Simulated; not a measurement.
Reactions of CH₃BrF₂Sn (`[CH3][Sn]([F])([F])[Br]`).

Computed with an electronic-structure code on PBE0-D4/def2-TZVP structures; ΔE is electronic, products minus reactants. CBS: MP2 limit from def2 TZ/QZ plus the TZ coupled-cluster correction, frozen cores. This one scheme is used for every species, atoms too. DFT in def2-TZVPP. Open shells (•) are unrestricted, without spin–orbit coupling. Spin–orbit coupling would lower the free atoms: a little for C, F; clearly for Br; strongly for Sn. Elements past krypton have def2 core potentials. For Br, Ge, Sn outer-core shells are correlated without core-valence functions, so the limit isn't a true one: a few kJ/mol of doubt a bond, and 10 to 20 or more in all where bonds break to atoms. Scalar relativity is left out up to krypton. Each species was taken in one conformer, which may not be the lowest.

```json
{"reaction": "`[CH3][Sn]([F])([F])[Br]` + `[SiH3]N[SiH2]Cl` → `[F][Sn]([F])([Cl])[Br]` + `C[SiH2]N[SiH3]`", "r2SCAN-D4 (kJ/mol)": "41", "ωB97X-V (kJ/mol)": "42", "HF/CBS(def2) (kJ/mol)": "36", "MP2/CBS(def2) (kJ/mol)": "50", "CCSD(T)/CBS(def2) (kJ/mol)": "45"}
{"reaction": "`[CH3][Sn]([F])([F])[Br]` → `FBr` + `[CH3][Sn][F]`", "r2SCAN-D4 (kJ/mol)": "440", "ωB97X-V (kJ/mol)": "435", "HF/CBS(def2) (kJ/mol)": "449", "MP2/CBS(def2) (kJ/mol)": "461", "CCSD(T)/CBS(def2) (kJ/mol)": "445"}
{"reaction": "`[CH3][Sn]([F])([F])[Br]` + HCl → `[CH3][Sn]([F])([F])[Cl]` + HBr", "r2SCAN-D4 (kJ/mol)": "13", "ωB97X-V (kJ/mol)": "12", "HF/CBS(def2) (kJ/mol)": "12", "MP2/CBS(def2) (kJ/mol)": "17", "CCSD(T)/CBS(def2) (kJ/mol)": "16"}
{"reaction": "`[CH3][Sn]([F])([F])[Br]` → `[F][Sn][Br]` + `CF`", "r2SCAN-D4 (kJ/mol)": "107", "ωB97X-V (kJ/mol)": "110", "HF/CBS(def2) (kJ/mol)": "88", "MP2/CBS(def2) (kJ/mol)": "119", "CCSD(T)/CBS(def2) (kJ/mol)": "115"}
{"reaction": "`[CH3][Sn]([F])([F])[Br]` → Br• + C• + 2 F• + 3 H• + Sn•", "r2SCAN-D4 (kJ/mol)": "2733", "ωB97X-V (kJ/mol)": "2734", "HF/CBS(def2) (kJ/mol)": "1956", "MP2/CBS(def2) (kJ/mol)": "2828", "CCSD(T)/CBS(def2) (kJ/mol)": "2759"}
{"reaction": "`[CH3][Sn]([F])([F])[Br]` + `C=CCC#N` → `[CH3][Sn]([F])([F])[C]#N` + `C=CCBr`", "r2SCAN-D4 (kJ/mol)": "143", "ωB97X-V (kJ/mol)": "137", "HF/CBS(def2) (kJ/mol)": "144", "MP2/CBS(def2) (kJ/mol)": "137", "CCSD(T)/CBS(def2) (kJ/mol)": "133"}
{"reaction": "`[CH3][Sn]([F])([F])[Br]` + H₂S → `[CH3][Sn]([F])([F])[SH]` + HBr", "r2SCAN-D4 (kJ/mol)": "38", "ωB97X-V (kJ/mol)": "39", "HF/CBS(def2) (kJ/mol)": "51", "MP2/CBS(def2) (kJ/mol)": "40", "CCSD(T)/CBS(def2) (kJ/mol)": "40"}
{"reaction": "`[CH3][Sn]([F])([F])[Br]` + H₂ → `[CH3][SnH]([F])[Br]` + H–F", "r2SCAN-D4 (kJ/mol)": "49", "ωB97X-V (kJ/mol)": "43", "HF/CBS(def2) (kJ/mol)": "34", "MP2/CBS(def2) (kJ/mol)": "43", "CCSD(T)/CBS(def2) (kJ/mol)": "39"}
{"reaction": "`[CH3][Sn]([F])([F])[Br]` + `[CH3][GeH2][CH3]` → `[CH3][Sn]([CH3])([F])[F]` + `[CH3][GeH2][Br]`", "r2SCAN-D4 (kJ/mol)": "5", "ωB97X-V (kJ/mol)": "2", "HF/CBS(def2) (kJ/mol)": "4", "MP2/CBS(def2) (kJ/mol)": "3", "CCSD(T)/CBS(def2) (kJ/mol)": "4"}
```

Largest T1 diagnostic: 0.015, for `[CH3][Sn][F]`.

Wall times of runs on species here (2 to 13 atoms): PBE0-D4/def2-TZVPP single point (22 runs), 0.05 to 11 s each on 2 to 4 threads; r2SCAN-D4/def2-TZVPP single point (22 runs), 0.2 to 13 s each on 2 to 4 threads; wB97X-V/def2-TZVPP single point (22 runs), 0.15 to 14 s each on 2 to 4 threads; PBE0-D4/def2-TZVP relaxation (22 runs), 0.15 s to 3.1 min each on 2 to 4 threads, plus one NVIDIA H100 GPU for 2 of the runs; CCSD(T)/def2-TZVPP single point (22 runs), 0.1 s to 5.5 min each on 2 to 4 threads, plus one NVIDIA H100 GPU for 3 of the runs; PBE0-D4/def2-TZVP vibrational analysis (20 runs), 0.15 s to 4.2 min each on 2 to 4 threads, plus one NVIDIA H100 GPU for one of the runs. They ran on various AMD EPYC, Arm Neoverse and Intel Xeon processors (where recorded). Some hosts and some GPUs were shared, so the times are rough. The program was a development build.
